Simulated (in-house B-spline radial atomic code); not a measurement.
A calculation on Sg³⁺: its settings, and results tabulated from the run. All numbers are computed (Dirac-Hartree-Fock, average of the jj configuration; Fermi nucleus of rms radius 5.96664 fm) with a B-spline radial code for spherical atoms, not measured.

In the input, a minus or plus after the letter marks the j = l - 1/2 or j = l + 1/2 subshell.

Command:
```bash
python run_scf.py task.json out
```
Settings (nuclear radius in fm, mass in u):
```
Z                106
configuration    1s2 2s2 2p6 3s2 3p6 3d10 4s2 4p6 4d10 4f14 5s2 5p6 5d10 5f14 6s2 6p6 6d-3
hamiltonian      dirac
method           hf
spin_polarised   False
nucleus          fermi
rms_radius       5.96664
atomic_mass      269.12849
speed_of_light   137.035999084
```

Output (hartree, bohr):
```
 radial grid: 77 intervals, B-splines of order 8, outer radius 51.8919 bohr

 iter        energy (Eh)    residual
    1      -40716.109093    3.23e+00
    2      -40721.765655    2.69e-01
    3      -40722.070038    9.91e-02
    4      -40722.105248    3.95e-02
    5      -40722.110229    8.62e-03
    6      -40722.110672    7.88e-04
    7      -40722.110678    9.41e-05
    8      -40722.110678    5.96e-05
    9      -40722.110678    3.24e-06
   10      -40722.110678    3.33e-07

 total energy                    -40722.11068
 kinetic                           54873.3285
 electron-nucleus                -109692.6354
 electron-electron                 14097.1961

 first-order corrections (not in the total)
   Gaunt                            71.4304
   retardation                      -7.3511
   frequency dependence             -1.9852
   self-energy                      65.0842
   Uehling                         -20.7905
   Wichmann-Kroll                    1.2679
   recoil                            0.0428

 orbital      occ     eigenvalue          <r>       <r^2>       <1/r>       <r^4>       r_max    small
 1s1/2      2.000     -6104.8776    0.0108774 0.000170397     162.551 8.82366e-08    0.006084  1.79e-01
 2s1/2      2.000     -1216.8921    0.0446896   0.0024448     42.6798 1.10085e-05     0.03843  4.35e-02
 2p1/2      2.000     -1179.4435    0.0352885  0.00161816     42.8606 5.96281e-06     0.02602  4.39e-02
 2p3/2      4.000      -886.2885    0.0475916  0.00276673     26.9012  1.5145e-05     0.03694  3.45e-02
 3s1/2      2.000      -325.1283     0.117512   0.0159902     15.1738 0.000392496      0.1097  1.52e-02
 3p1/2      2.000      -307.7208     0.109353   0.0141228     15.1236 0.000323117      0.1005  1.52e-02
 3p3/2      4.000      -237.1912      0.13122   0.0200792     10.8918 0.000633748      0.1217  1.25e-02
 3d3/2      4.000      -210.5553     0.112355    0.014833     10.7722 0.000388475     0.09262  1.23e-02
 3d5/2      6.000      -197.7727     0.118492   0.0163704     10.0663 0.000463929     0.09799  1.17e-02
 4s1/2      2.000       -92.3538     0.252741   0.0723052     6.47365  0.00747153      0.2431  5.80e-03
 4p1/2      2.000       -84.0709     0.249041   0.0708059     6.37498  0.00733026       0.238  5.71e-03
 4p3/2      4.000       -64.2277     0.288814   0.0948553     4.96551   0.0130411      0.2768  4.71e-03
 4d3/2      4.000       -51.3483     0.281332   0.0911977     4.78811   0.0126816      0.2633  4.47e-03
 4d5/2      6.000       -47.9419     0.292511   0.0983569     4.53712   0.0146843      0.2738  4.23e-03
 4f5/2      6.000       -31.0044     0.273126   0.0862692     4.30309   0.0126674      0.2262  3.86e-03
 4f7/2      8.000       -30.0391     0.278353   0.0894468     4.20986   0.0135559      0.2307  3.77e-03
 5s1/2      2.000       -23.8797     0.510207     0.29117     2.93213    0.118139      0.4905  2.05e-03
 5p1/2      2.000       -20.2693     0.522488    0.306749     2.82217    0.133325       0.498  1.94e-03
 5p3/2      4.000       -14.9089     0.603092     0.40833     2.28998    0.236767      0.5723  1.56e-03
 5d3/2      4.000        -9.5820     0.649876    0.479474     2.07408    0.343657      0.5987  1.32e-03
 5d5/2      6.000        -8.7687     0.676896    0.519801     1.97029    0.403695       0.622  1.23e-03
 5f5/2      6.000        -2.5864     0.849124    0.852078     1.53866     1.32646      0.6974  7.93e-04
 5f7/2      8.000        -2.4289     0.864398    0.881085     1.50546     1.40244       0.711  7.65e-04
 6s1/2      2.000        -4.8662      1.09676     1.34479     1.25097     2.59333        1.01  5.39e-04
 6p1/2      2.000        -3.6496      1.19346     1.60096      1.1363     3.78222       1.077  4.56e-04
 6p3/2      4.000        -2.5521      1.42079     2.26443    0.913894     7.54376       1.272  3.20e-04
 6d3/2      3.000        -1.2686       1.9273     4.24119    0.661517     28.7317       1.615  1.68e-04

 Slater integrals (Eh)
   F0(5f5/2,5f5/2)               1.066667
   F2(5f5/2,5f5/2)               0.539311
   F4(5f5/2,5f5/2)               0.356690
   F0(5f5/2,5f7/2)               1.056849
   F2(5f5/2,5f7/2)               0.534781
   F4(5f5/2,5f7/2)               0.353697
   G2(5f5/2,5f7/2)               0.533605
   G4(5f5/2,5f7/2)               0.353039
   G6(5f5/2,5f7/2)               0.261111
   F0(5f5/2,6d3/2)               0.583176
   F2(5f5/2,6d3/2)               0.176862
   G1(5f5/2,6d3/2)               0.072532
   G3(5f5/2,6d3/2)               0.060783
   F0(5f7/2,5f7/2)               1.047366
   F2(5f7/2,5f7/2)               0.530743
   F4(5f7/2,5f7/2)               0.351143
   F6(5f7/2,5f7/2)               0.259710
   F0(5f7/2,6d3/2)               0.581923
   F2(5f7/2,6d3/2)               0.180114
   G3(5f7/2,6d3/2)               0.063368
   G5(5f7/2,6d3/2)               0.049587
   F0(6d3/2,6d3/2)               0.468209
   F2(6d3/2,6d3/2)               0.249908
```


For the Dirac Hamiltonian the kinetic term is c α·p + (β - 1)c².

Cost: the run behind this needed 1.5 s of wall time on one thread (processor not recorded).
